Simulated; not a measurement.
Isolated molecules relaxed with PBE0-D4/def2-TZVP; ΔE leaves out vibrations. CCSD(T)/CBS adds triple-zeta CCSD(T) − MP2 to the extrapolated MP2 energy (def2 sets, frozen cores). This one scheme is used for every species. Functionals use def2-TZVPP. B3LYP here is the variant with VWN-RPA as its local correlation; programs differ in this. For Se outer-core shells are correlated without core-valence functions, which leaves a few kJ/mol of doubt a bond. Scalar relativity is left out up to krypton. One conformer a species, not always the lowest.

Consider the ligand exchange at a B–S bond: `BSC=C` + `CC[SeH]` → `B[Se]CC` + `C=CS`.

`BSC=C`:

Cartesian coordinates in Å:
```
B -1.437 -0.657 -1.396
S -0.696 -0.948 0.169
C 0.494 0.331 0.347
C 1.268 0.436 1.418
H -1.090 0.261 -2.074
H -2.288 -1.424 -1.721
H 0.552 1.029 -0.482
H 1.205 -0.266 2.242
H 1.992 1.237 1.496
```

`CC[SeH]`:

Z-matrix (Å, degrees):
```
C
C 1 1.512
H 1 1.091 2 111.2
H 1 1.095 2 110.4 3 120.3
H 1 1.092 2 111.2 3 -120.1
Se 2 1.958 1 114.0 3 57.4
H 2 1.090 1 112.1 3 -179.9
H 2 1.092 1 111.4 3 -59.4
H 6 1.469 2 95.0 1 63.4
```

`B[Se]CC`:

```xyz
11

B    -0.683   -1.917   -0.869
Se   -1.176   -0.121   -1.163
C    -0.470    0.750    0.449
C     1.007    1.058    0.346
H    -0.113   -2.228    0.133
H    -0.973   -2.701   -1.718
H    -1.064    1.657    0.569
H    -0.691    0.085    1.283
H     1.351    1.573    1.248
H     1.221    1.700   -0.512
H     1.591    0.143    0.235
```

`C=CS`:

Cartesian coordinates in Å:
```
C 0.514 0.801 -0.630
C 0.088 -0.264 0.038
S -1.361 -0.276 1.020
H -0.017 1.746 -0.614
H 1.420 0.747 -1.220
H 0.637 -1.198 0.005
H -1.282 -1.558 1.401
```

Is it downhill or uphill in electronic energy at CCSD(T)/CBS, and by how much? (An estimate is asked.)

The program gave: Uphill: ΔE = +6.8 kJ/mol.

What do these levels give: PBE-D4, PBE0-D4, B3LYP-D4, ωB97M-V, B2PLYP, r2SCAN, PBE0, B3LYP, MP2/def2-TZVPP, CCSD(T)/def2-TZVPP, MP2/def2-QZVPP, CCSD/CBS(def2)? (Best estimate.)

The program gave: PBE-D4 8.7, PBE0-D4 9.7, B3LYP-D4 10.8, ωB97M-V 11.1, B2PLYP 10.6, r2SCAN 9.3, PBE0 10.4, B3LYP 11.9, MP2/def2-TZVPP 7.5, CCSD(T)/def2-TZVPP 7.6, MP2/def2-QZVPP 7.1, CCSD/CBS(def2) 7.2 kJ/mol.

Largest T1 diagnostic among the species: 0.014.

In def2-TZVPP, CCSD(T) changes the Hartree–Fock value by −6.5 kJ/mol (the triples alone add −0.4 kJ/mol) and MP2 changes it by −6.6 kJ/mol.

Wall times of runs on species here (7 to 11 atoms): PBE-D4/def2-TZVPP single point (4 runs), 0.7 to 3.4 s each on 2 to 4 threads; B3LYP-D4/def2-TZVPP single point (4 runs), 0.9 to 6 s each on 2 to 4 threads; wB97M-V/def2-TZVPP single point (4 runs), 2.1 to 16 s each on 2 to 4 threads; MP2/def2-QZVPP single point (3 runs), 18 to 30 s each on 2 to 4 threads; CCSD(T)/def2-TZVPP single point (4 runs), 6 s to 2.3 min each on 2 to 4 threads; CCSD(T)/def2-QZVPP single point, 5.6 min on 4 threads. They ran on various AMD EPYC, Arm Neoverse and Intel Xeon processors (where recorded). Some hosts were shared, so the times are rough. The program was a development build.
